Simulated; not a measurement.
Species: Es IV. Configuration: [Rn] 5f10. Calculated with a radial shooting solver on a logarithmic mesh with Libxc functionals: scalar-relativistic Kohn-Sham, PW91, spin-unpolarised, spherical densities, point nucleus.

Local quantities along the radius. ELF = 1/(1 + alpha^2) is the electron localisation function; alpha = (tau - tau_W)/tau_unif compares the Pauli kinetic energy density with that of the uniform gas; 4 pi r^2 rho is in e/bohr; s = |grad rho|/(2 (3 pi^2)^(1/3) rho^(4/3)) is the reduced gradient; -r V(r) is the screened charge that the Kohn-Sham potential presents (atomic units). tau is taken from the large components.

| r (bohr) | ELF | alpha | 4 pi r^2 rho | s | -r V(r) |
|---|---|---|---|---|---|
| 0.0008062 | 1.000 | 0.01726 | 25.85 | 1.071 | 98.47 |
| 0.001101 | 1.000 | 0.02061 | 37.43 | 0.9194 | 98.24 |
| 0.001505 | 0.999 | 0.02564 | 53.01 | 0.8101 | 97.93 |
| 0.002056 | 0.999 | 0.03364 | 72.84 | 0.7366 | 97.52 |
| 0.002808 | 0.998 | 0.04733 | 96.04 | 0.6942 | 96.96 |
| 0.003836 | 0.995 | 0.07287 | 119.8 | 0.6808 | 96.22 |
| 0.005241 | 0.984 | 0.1257 | 138.9 | 0.6950 | 95.24 |
| 0.00716 | 0.942 | 0.2471 | 146.9 | 0.7317 | 93.96 |
| 0.009782 | 0.774 | 0.5406 | 141.1 | 0.7624 | 92.30 |
| 0.01336 | 0.449 | 1.107 | 129.2 | 0.6928 | 90.17 |
| 0.01826 | 0.340 | 1.392 | 131.7 | 0.4488 | 87.47 |
| 0.02494 | 0.547 | 0.9109 | 162.0 | 0.2848 | 84.12 |
| 0.0338 | 0.739 | 0.5940 | 195.5 | 0.3364 | 80.11 |
| 0.04618 | 0.654 | 0.7277 | 188.8 | 0.4592 | 75.10 |
| 0.06309 | 0.364 | 1.321 | 158.9 | 0.3940 | 69.16 |
| 0.08619 | 0.515 | 0.9708 | 176.8 | 0.1983 | 62.38 |
| 0.1177 | 0.699 | 0.6570 | 190.1 | 0.3330 | 54.81 |
| 0.1609 | 0.384 | 1.266 | 135.7 | 0.4195 | 46.61 |
| 0.2198 | 0.493 | 1.014 | 134.1 | 0.1552 | 38.25 |
| 0.3002 | 0.708 | 0.6420 | 132.9 | 0.3516 | 30.16 |
| 0.4102 | 0.360 | 1.333 | 68.18 | 0.5358 | 22.93 |
| 0.5603 | 0.501 | 0.9970 | 50.33 | 0.2536 | 16.80 |
| 0.7655 | 0.595 | 0.8256 | 40.60 | 0.4185 | 11.64 |
| 1.046 | 0.431 | 1.149 | 22.97 | 0.4993 | 7.836 |
| 1.417 | 0.529 | 0.9439 | 12.97 | 0.5999 | 5.564 |
| 1.936 | 0.462 | 1.079 | 4.938 | 1.090 | 4.309 |
| 2.645 | 0.121 | 2.689 | 0.8970 | 2.494 | 3.636 |
| 3.614 | 0.004 | 14.92 | 0.06643 | 7.289 | 3.657 |
| 4.937 | 0.000 | 218.3 | 0.001414 | 32.53 | 3.026 |

On this mesh the ELF has minima near r = 0.018, 0.063, 0.19, 0.48, 1.0 bohr, which separate the shells, and maxima near 0.034 (0.74), 0.12 (0.70), 0.30 (0.71), 0.65 (0.63), 1.7 (0.54).

The calculation behind this needed 0.25 s of wall time on one thread (processor not recorded).
